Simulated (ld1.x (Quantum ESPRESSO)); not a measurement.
**Pseudopotential generation for neptunium (Np): PAW, PBE, scalar-relativistic.**

neptunium (Np), PAW, made with ld1.x (Quantum ESPRESSO) 7.5 (PBE, scalar-relativistic). Core [Xe] 4f14 5d10, reference 5f4 6s2 6p6 6d1 7s1 7p1. Waves: 6s (bound): rcut 1.80, rcutus 2.05 bohr; 7s (bound): rcut 1.80, rcutus 2.05 bohr; 6p (bound): rcut 2.30, rcutus 3.05 bohr; 7p (bound): rcut 2.30, rcutus 3.05 bohr; 6d (bound): rcut 0.85, rcutus 1.05 bohr; 6d channel at 0.75 Ry: rcut 0.85, rcutus 1.05 bohr; 5f (bound): rcut 1.20, rcutus 1.25 bohr; 5f channel at 2.45 Ry: rcut 1.20, rcutus 1.25 bohr. Local part: all-electron potential smoothed inside 1.20 bohr (lloc = -2). Core correction: a·sin(br)/r model core, default radius (ld1.x builds one for every PAW set, though the input has nlcc=.false.). Augmentation charge: PSQ, inside the norm-conserving radii.

All-electron outer shells of the reference configuration (PBE, scalar-relativistic, ld1.x):

```
shell  level (eV)  outermost node (bohr)  outermost maximum (bohr)
   5p     -218.79                   0.40                      0.69
   5d     -106.09                   0.42                      0.78
   6s      -51.41                   0.76                      1.32
   6p      -25.44                   0.87                      1.58
   5f       -5.70                   0.43                      1.02
   7s       -5.18                   1.71                      3.38
   6d       -3.37                   1.05                      2.32
   7p       -1.80                   2.16                      4.79
```

(1) Does this generation succeed?

Answers

(1) No. ld1.x (Quantum ESPRESSO) 7.5 stopped with "run_pseudo: Errors in PS-KS equation": the pseudo-atom solver did not find the valence states with the expected number of nodes, which is the usual sign of a ghost state. Before that it printed "Warning: n=3, l=2 expected 0 nodes, found 1".

Time and hardware: the run behind this lasted 1.8 s of wall time on one thread (processor not recorded).
